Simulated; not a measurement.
Cost and result up the ladder for GaMe2(NH2) (C2H8GaN) (12 atoms). The state is a singlet with charge 0. Geometry: B3LYP-D4/def2-SVP.

```xyz
12

C    -1.764   -0.632   -0.414
C     0.722    1.062    1.426
Ga    0.098   -0.041   -0.095
N     1.356   -0.560   -1.316
H    -1.843   -1.285   -1.297
H    -2.422    0.240   -0.568
H    -2.153   -1.181    0.460
H     1.793    1.303    1.348
H     0.556    0.530    2.379
H     0.156    2.007    1.479
H     1.163   -1.130   -2.133
H     2.339   -0.313   -1.269
```

The program on 2 threads of Arm Neoverse V1 on a shared host. Times are rough, and most runs start from the orbitals of an earlier one. r2SCAN0-D4/def2-TZVP serves as the yardstick here, not as an exact answer. Differences are given only for rows in sets of like size (and for xTB, whose basis is part of the method), since another set adds its own error. Binding counts from free atoms at the same level (C triplet, Ga doublet, N quartet, H doublet; other spins of the atoms weren't run), without zero-point energy or a counterpoise term.

Correlated methods freeze 12 core orbitals; core or outer-core shells of Ga are correlated, in sets that lack core-valence functions. The rows differ in basis, and correlated rows in double-zeta sets carry the largest basis error.

Correlated methods converge slowly with the basis, most of all in double-zeta sets.

```tsv
level	functions	wall time
PBE-D4/def2-SVP	114	1.6 s
PBE0-D4/def2-SVP	114	2.1 s
revPBE-D4/def2-TZVP	189	2.8 s
MP2/def2-TZVP	189	3.3 s
PBE-D4/def2-TZVP (with forces)	189	3.5 s
PBE0-D4/def2-TZVP	189	4.1 s
r2SCAN-D4/def2-TZVP	189	5.5 s
r2SCAN0-D4/def2-TZVP	189	6.5 s
CCSD(T)/def2-SVP	114	14 s
```

Question: Estimate what each level gives for the binding energy per atom (eV).

Answer: 
| level | binding energy per atom (eV) | difference from r2SCAN0-D4/def2-TZVP (eV) |
| --- | --- | --- |
| PBE-D4/def2-SVP | 3.66 | – |
| PBE0-D4/def2-SVP | 3.62 | – |
| revPBE-D4/def2-TZVP | 3.57 | 0.00 |
| MP2/def2-TZVP | 3.51 | -0.06 |
| PBE-D4/def2-TZVP (with forces) | 3.65 | 0.08 |
| PBE0-D4/def2-TZVP | 3.60 | 0.04 |
| r2SCAN-D4/def2-TZVP | 3.60 | 0.04 |
| r2SCAN0-D4/def2-TZVP | 3.56 | 0.00 |
| CCSD(T)/def2-SVP | 3.43 | – |
